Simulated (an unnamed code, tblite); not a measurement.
Cost and result up the ladder for Mn(C5H4F)2 (C₁₀H₈F₂Mn) (21 atoms). Charge 0, multiplicity 6. Geometry: r2SCAN-D4/def2-SVP.

Cartesian coordinates in Å:
```
Mn 0.587 -0.277 -0.187
C -1.746 -0.583 -1.047
F -2.594 0.431 -1.251
C -0.802 -1.042 -1.994
C -0.073 -2.101 -1.356
C -0.582 -2.253 -0.029
C -1.620 -1.292 0.169
H -0.688 -0.680 -3.016
H 0.669 -2.742 -1.836
H -0.266 -3.008 0.695
H -2.196 -1.111 1.077
C 0.011 1.410 1.577
F -1.063 1.313 2.367
C 1.264 0.816 1.850
C 2.110 1.125 0.734
C 1.347 1.892 -0.202
C 0.028 2.057 0.320
H 1.531 0.264 2.752
H 3.176 0.900 0.661
H 1.723 2.322 -1.133
H -0.817 2.560 -0.151
```

The unnamed code on 8 threads of Arm Neoverse N1 on a shared host; xTB runs through tblite. Times are rough, summed over both states, and most runs start from the orbitals of an earlier one. PBE0-D4/def2-TZVP serves as the yardstick here, not as an exact answer. The other state is a quartet at its own geometry.

The xTB rows come from tblite. HSE06 is defined as in plane-wave codes, on full-range PBE exchange. The order of the spin states hangs on the level: the doublet lies 0.97 eV below the sextet at PBE-D4/def2-TZVP, but 0.32 eV above it at PBE0-D4/def2-TZVP.

Run but left out: HF/STO-3G, HF/def2-TZVP, MP2/def2-TZVP (quartet: ⟨S²⟩ 4.10 to 4.25, where a pure state has 3.75).

xTB has no spin-polarisation term.

| level | functions | wall time |
| --- | --- | --- |
| GFN2-xTB | 65 | – |
| GFN1-xTB | 73 | – |
| PBE-D4/def2-TZVP (with forces) | 465 | 45 s |
| r2SCAN-D4/def2-TZVP | 465 | 94 s |
| HSE06-D4/def2-TZVP | 465 | 2.5 min |
| PBE0-D4/def2-TZVP (with forces) | 465 | 3.6 min |

Task: Estimate what each level gives for the quartet − sextet (eV).

Result: 
```json
{"level": "GFN2-xTB", "quartet − sextet (eV)": "-1.09", "difference from PBE0-D4/def2-TZVP (eV)": "-1.91"}
{"level": "GFN1-xTB", "quartet − sextet (eV)": "-1.28", "difference from PBE0-D4/def2-TZVP (eV)": "-2.10"}
{"level": "PBE-D4/def2-TZVP (with forces)", "quartet − sextet (eV)": "0.00", "difference from PBE0-D4/def2-TZVP (eV)": "-0.82"}
{"level": "r2SCAN-D4/def2-TZVP", "quartet − sextet (eV)": "0.46", "difference from PBE0-D4/def2-TZVP (eV)": "-0.37"}
{"level": "HSE06-D4/def2-TZVP", "quartet − sextet (eV)": "0.83", "difference from PBE0-D4/def2-TZVP (eV)": "0.01"}
{"level": "PBE0-D4/def2-TZVP (with forces)", "quartet − sextet (eV)": "0.82", "difference from PBE0-D4/def2-TZVP (eV)": "0.00"}
```
